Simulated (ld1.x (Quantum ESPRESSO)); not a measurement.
# PBE TM dataset for Mo, non-relativistic all-electron reference.

```
Element                 : Mo
Generator               : ld1.x (Quantum ESPRESSO) 7.5
Type                    : norm-conserving Troullier–Martins (Kleinman–Bylander form)
Functional              : PBE
Relativity              : non-relativistic
Frozen core             : [Ar] 3d10
Valence charge          : 14
Reference configuration : 4s2 4p6 4d5 5s1 5p0
Partial waves           : 4s (bound): rc 1.40 bohr; 4d (bound): rc 1.80 bohr; 4p (bound): rc 1.65 bohr
Local potential         : the p channel
Core correction         : Bessel-smoothed model core inside 1.40 bohr
```

Occupied shells without a wave of their own: 5s. They enter only through the test configuration that unscreens the potential, and ld1.x also counts them in the model core charge.

Calculated quality:

- Cutoffs needed: 70 Ry and 140 Ry (the cutoffs (Ry, on a coarse ladder) from which the occupation-weighted sum of valence levels, in a spherical-Bessel basis at the reference potential, stays within 10 and 1 mRy of its value at 400 Ry)
- Ghost test: no extra level below or beside the all-electron valence levels (s, d, p, f tested) (spherical-Bessel basis up to 400 Ry, 20 bohr box)
- Largest excitation error: -948 meV (all-electron minus pseudo) for 4s2 4p6 4d2 5s0 5p0, out of 7 test configurations

ld1.x takes every shell without a wave as core, so the model core holds the 5s electrons as well and exchange and correlation see them twice. This cancels in the reference configuration, but the file is broken for other ones, and its errors say nothing about a proper core correction.

Generation and tests took about 2.8 s on one core of a shared server CPU.
